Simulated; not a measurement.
Molecular dynamics of C₂H₆AlLi

input.yaml

```yaml
crystal:
  periodic: [false, false, false]
  atoms:
    - { symbol: Li, position_ang: [-2.081242, 0.746215, 0.697106] }
    - { symbol: C, position_ang: [-0.073139, 0.795371, 0.41798] }
    - { symbol: C, position_ang: [-0.730304, -0.507883, -0.149464] }
    - { symbol: Al, position_ang: [1.286556, -0.461688, -0.430943] }
    - { symbol: H, position_ang: [0.093236, 0.889079, 1.493403] }
    - { symbol: H, position_ang: [-0.154478, 1.727869, -0.144823] }
    - { symbol: H, position_ang: [-1.016718, -1.308032, 0.536688] }
    - { symbol: H, position_ang: [-1.264289, -0.46991, -1.101567] }
    - { symbol: H, position_ang: [1.779952, -0.06249, -1.915937] }
    - { symbol: H, position_ang: [2.160428, -1.348542, 0.597556] }
basis:
  gaussian: { orbitals: "6-31G" }
hamiltonian:
  xc: pbe0
  dispersion: d4
md:
  timestep: 0.5
  n_steps: 100
  ensemble: nve_milne
  temperature: 1000.0
  initial_velocities: maxwell_boltzmann
  seed: 858359
```

Command:

```bash
$ dft run input.yaml --threads 1 --pin off --max-ram 2048MiB --backend cpu --events-out ev --progress --plain --runs-dir out
```

It starts from a relaxed structure.

Output, in part (step lines, the closing report, with atoms numbered from 0):

```
md step     0: t =     0.00 fs  T =  1000.0 K  F+E_penalty+E_count = -8964.70495117 eV  E_kin = 1.034080 eV  conserved = -8963.67087118 eV  (24 SCF iters)
[... lines left out ...]
Total energy: -8964.01560289 eV, -329.4214973781 hartree
Atom 0 at    -2.201585     0.775327     0.670462 Å, force     0.373954    -0.021088     0.063374 eV/Å
Atom 1 at    -0.186660     0.874787     0.524279 Å, force     0.161062     0.837393    -1.038380 eV/Å
Atom 2 at    -0.643466    -0.483974    -0.139871 Å, force    -0.607111     1.543398    -0.891739 eV/Å
Atom 3 at     1.321022    -0.548185    -0.482776 Å, force    -0.593642     0.066544     1.819590 eV/Å
Atom 4 at     0.189825     1.107684     1.510402 Å, force     0.060384    -0.731779     0.441383 eV/Å
Atom 5 at    -0.044439     1.765253    -0.161873 Å, force    -0.202701    -1.220649     0.443738 eV/Å
Atom 6 at    -1.012755    -1.325496     0.397545 Å, force    -0.297171    -0.623391     1.326018 eV/Å
Atom 7 at    -1.425601    -0.235498    -0.923608 Å, force     1.092131    -0.623963    -0.111434 eV/Å
Atom 8 at     1.660206     0.154750    -1.755367 Å, force     0.652912     0.735041    -1.646414 eV/Å
Atom 9 at     2.454830    -1.155051     0.588163 Å, force    -0.639818     0.038494    -0.406137 eV/Å
Dipole moment:    -1.622832     0.238929     0.369206 e Å
```

The steps, from the saved trajectory:

```json
{"time (fs)": "0.0", "T (K)": "1000", "potential energy less start (eV)": "0.000", "conserved less start (meV/atom)": "0.00"}
{"time (fs)": "1.5", "T (K)": "884", "potential energy less start (eV)": "0.120", "conserved less start (meV/atom)": "-0.01"}
{"time (fs)": "3.0", "T (K)": "682", "potential energy less start (eV)": "0.329", "conserved less start (meV/atom)": "-0.01"}
{"time (fs)": "4.5", "T (K)": "537", "potential energy less start (eV)": "0.479", "conserved less start (meV/atom)": "0.00"}
{"time (fs)": "6.0", "T (K)": "440", "potential energy less start (eV)": "0.579", "conserved less start (meV/atom)": "0.00"}
{"time (fs)": "7.5", "T (K)": "402", "potential energy less start (eV)": "0.618", "conserved less start (meV/atom)": "0.00"}
{"time (fs)": "9.0", "T (K)": "461", "potential energy less start (eV)": "0.557", "conserved less start (meV/atom)": "-0.01"}
{"time (fs)": "10.5", "T (K)": "531", "potential energy less start (eV)": "0.484", "conserved less start (meV/atom)": "-0.01"}
{"time (fs)": "12.0", "T (K)": "466", "potential energy less start (eV)": "0.552", "conserved less start (meV/atom)": "-0.01"}
{"time (fs)": "13.5", "T (K)": "333", "potential energy less start (eV)": "0.690", "conserved less start (meV/atom)": "-0.01"}
{"time (fs)": "15.0", "T (K)": "336", "potential energy less start (eV)": "0.687", "conserved less start (meV/atom)": "-0.01"}
{"time (fs)": "16.5", "T (K)": "448", "potential energy less start (eV)": "0.571", "conserved less start (meV/atom)": "0.00"}
{"time (fs)": "18.0", "T (K)": "518", "potential energy less start (eV)": "0.498", "conserved less start (meV/atom)": "0.00"}
{"time (fs)": "19.5", "T (K)": "543", "potential energy less start (eV)": "0.473", "conserved less start (meV/atom)": "-0.01"}
{"time (fs)": "21.0", "T (K)": "542", "potential energy less start (eV)": "0.473", "conserved less start (meV/atom)": "-0.01"}
{"time (fs)": "22.5", "T (K)": "481", "potential energy less start (eV)": "0.536", "conserved less start (meV/atom)": "-0.01"}
{"time (fs)": "24.0", "T (K)": "422", "potential energy less start (eV)": "0.598", "conserved less start (meV/atom)": "-0.01"}
{"time (fs)": "25.5", "T (K)": "424", "potential energy less start (eV)": "0.596", "conserved less start (meV/atom)": "0.00"}
{"time (fs)": "27.0", "T (K)": "416", "potential energy less start (eV)": "0.604", "conserved less start (meV/atom)": "0.00"}
{"time (fs)": "28.5", "T (K)": "370", "potential energy less start (eV)": "0.651", "conserved less start (meV/atom)": "-0.01"}
{"time (fs)": "30.0", "T (K)": "329", "potential energy less start (eV)": "0.694", "conserved less start (meV/atom)": "-0.01"}
{"time (fs)": "31.5", "T (K)": "277", "potential energy less start (eV)": "0.747", "conserved less start (meV/atom)": "-0.01"}
{"time (fs)": "33.0", "T (K)": "255", "potential energy less start (eV)": "0.770", "conserved less start (meV/atom)": "-0.01"}
{"time (fs)": "34.5", "T (K)": "382", "potential energy less start (eV)": "0.639", "conserved less start (meV/atom)": "-0.01"}
{"time (fs)": "36.0", "T (K)": "551", "potential energy less start (eV)": "0.464", "conserved less start (meV/atom)": "0.00"}
{"time (fs)": "37.5", "T (K)": "565", "potential energy less start (eV)": "0.450", "conserved less start (meV/atom)": "0.00"}
{"time (fs)": "39.0", "T (K)": "472", "potential energy less start (eV)": "0.546", "conserved less start (meV/atom)": "0.00"}
{"time (fs)": "40.5", "T (K)": "437", "potential energy less start (eV)": "0.582", "conserved less start (meV/atom)": "-0.01"}
{"time (fs)": "42.0", "T (K)": "449", "potential energy less start (eV)": "0.569", "conserved less start (meV/atom)": "-0.01"}
{"time (fs)": "43.5", "T (K)": "434", "potential energy less start (eV)": "0.585", "conserved less start (meV/atom)": "-0.01"}
{"time (fs)": "45.0", "T (K)": "458", "potential energy less start (eV)": "0.560", "conserved less start (meV/atom)": "-0.01"}
{"time (fs)": "46.5", "T (K)": "517", "potential energy less start (eV)": "0.499", "conserved less start (meV/atom)": "0.00"}
{"time (fs)": "48.0", "T (K)": "486", "potential energy less start (eV)": "0.532", "conserved less start (meV/atom)": "0.00"}
{"time (fs)": "49.5", "T (K)": "364", "potential energy less start (eV)": "0.657", "conserved less start (meV/atom)": "-0.01"}
```

All steps were run. The conserved energy stayed within 0.028 meV per atom of its start (net change -0.0084 meV per atom), so the integration is sound. A run of 0.05 ps of so small a system gives no equilibrium averages. Limits of this set-up: no polarisation functions.

The same pairs are bonded in the first frame and the last. Pairs count as bonded within 1.25 times the sum of covalent radii (0.12 Å more for H–H).

Last frame:

```xyz
10
Properties=species:S:1:pos:R:3
Li -2.202 0.775 0.670
C -0.187 0.875 0.524
C -0.643 -0.484 -0.140
Al 1.321 -0.548 -0.483
H 0.190 1.108 1.510
H -0.044 1.765 -0.162
H -1.013 -1.325 0.398
H -1.426 -0.235 -0.924
H 1.660 0.155 -1.755
H 2.455 -1.155 0.588
```

Run time: 3 min on 1 thread of Intel(R) Xeon(R) 6975P-C (Granite Rapids) (shared host), peak memory 0.13 GiB.
